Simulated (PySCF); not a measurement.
GaH5S, neutral, multiplicity 1. Atoms are numbered in the order given.

```xyz
7

Ga    -0.9206    -0.0039     0.0000
H     -1.0784     0.7750     1.3592
H     -1.0784     0.7750    -1.3592
H     -1.0427    -1.5751     0.0000
S      1.7396     0.1083     0.0000
H      1.9517    -0.7935     0.9737
H      1.9517    -0.7935    -0.9737
```

Geometry optimised at B3LYP-D3(BJ)/def2-TZVP.

These are PBE/def2-TZVPD run with PySCF values and carry that method's errors.

ESP charges are fitted to the potential on shells at 1.4 to 2.0 van der Waals radii. Atomic charges (e):

| atom | ESP fit | meta-Löwdin |
|---|---|---|
| Ga1 | 0.46 | ___ |
| H2 | -0.20 | ___ |
| H3 | -0.20 | ___ |
| H4 | -0.24 | ___ |
| S5 | -0.16 | ___ |
| H6 | 0.17 | ___ |
| H7 | 0.17 | ___ |

### Question
Complete the blanks. (The exact figures need the calculation; the answer reports its results.)

### Answer

- Ga1, meta-Löwdin: -0.06
- H2, meta-Löwdin: -0.07
- H3, meta-Löwdin: -0.07
- H4, meta-Löwdin: -0.07
- S5, meta-Löwdin: 0.01
- H6, meta-Löwdin: 0.13
- H7, meta-Löwdin: 0.13
